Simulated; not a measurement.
Task: Es IV, 96 electrons, occupied as [Rn] 5f9.5 7p0.5 (fractional occupations, a model configuration). Calculated with a radial shooting solver on a logarithmic mesh with Libxc functionals: scalar-relativistic Kohn-Sham, PBE, spin-polarised, spherical densities, finite nucleus; open shells are filled with parallel spins first (spin-orbit coupling, left out, can overturn this in heavy ions); Fermi nuclear charge, rms radius 5.85 fm (estimated from 0.836 A^(1/3) + 0.57 fm). Some entries of the table are withheld. Estimate them.

orbital  occ.  eigenvalue (Ry)  <r> (bohr)
1s up       1        -10217.93     0.01220
1s down     1        -10217.93     0.01220
2s up       1        -1968.518     0.05115
2s down     1        -1968.516     0.05115
2p up       3        -1590.368     0.04873
2p down     3        -1590.366     0.04873
3s up       1        -510.3827      0.1322
3s down     1        -510.3347      0.1322
3p up       3        -407.1492      0.1382
3p down     3        -407.0981      0.1382
3d up       5        -327.3916      0.1262
3d down     5        -327.3513      0.1262
4s up       1        -137.2804      0.2841
4s down     1        -137.2501      0.2841
4p up       3        -103.6508      0.3093
4p down     3        -103.6258      0.3093
4d up       5        -73.27436      0.3197
4d down     5        -73.24622      0.3197
4f up       7        -42.36788      0.3100
4f down     7        -42.32233      0.3100
5s up       1        -33.41363      0.5782
5s down     1        -33.26932      0.5773
5p up       3        -22.67701      0.6548
5p down     3        -22.49298      0.6536
5d up       5        -12.33009      0.7559
5d down     5        -12.11690      0.7548
6s up       1              (1)       1.252
6s down     1              (2)       1.260
6p up       3              (3)       1.546
6p down     3              (4)       1.562
5f up       7         -2.88067       1.065
5f down   2.5         -2.67304       1.080
7p up     0.5         -1.37423       3.672

Result: 
(1) 6s up eigenvalue (Ry): -6.74149
(2) 6s down eigenvalue (Ry): -6.55752
(3) 6p up eigenvalue (Ry): -4.13025
(4) 6p down eigenvalue (Ry): -3.99736

Cost: the run behind this needed 0.29 s on one thread (processor not recorded).
